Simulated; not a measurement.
Species: Te. Configuration: [Kr] 4d10 5s2 5p3.75 6s0.25 (fractional occupations, a model configuration). All-electron calculation, Dirac Kohn-Sham, B86b exchange with PBE correlation, spin-unpolarised, spherical densities, finite nucleus; open shells fill j = l - 1/2 first; Fermi nuclear charge, rms radius 4.7423 fm. Program: a radial shooting solver on a logarithmic mesh with Libxc functionals.

Normalised radial functions P(r) = r R(r) (large component), r in bohr:

```
   r/bohr * 4d3/2 (the largest magnitude, 1.09, reaches the edge; | marks zero)
 0.005695                             *
 0.007905                             *
  0.01089                             *
  0.01511                             *
  0.02081                             *
  0.02866                             |*
  0.03979                             | *
  0.05479                             |  *
  0.07606                             |     *
   0.1047                             |         *
   0.1442                             |            *
   0.2002                             |              *
   0.2758                             |         *
   0.3828                          *  |
   0.5272           *                 |
    0.726  *                          |
    1.008    *                        |
    1.388             *               |
    1.927                      *      |
    2.653                           * |
    3.683                             *
    5.072                             *
    6.985                             *
    9.697                             *
    13.35                             *
    18.54                             *
    25.53                             *
```

4d3/2: eigenvalue -43.450 eV, 1 radial node at r = 0.362 bohr, <r> = 0.965 bohr, 90 % of the charge inside 1.48 bohr.

Run time: the run behind this took 0.16 s of wall time on one thread (processor not recorded).
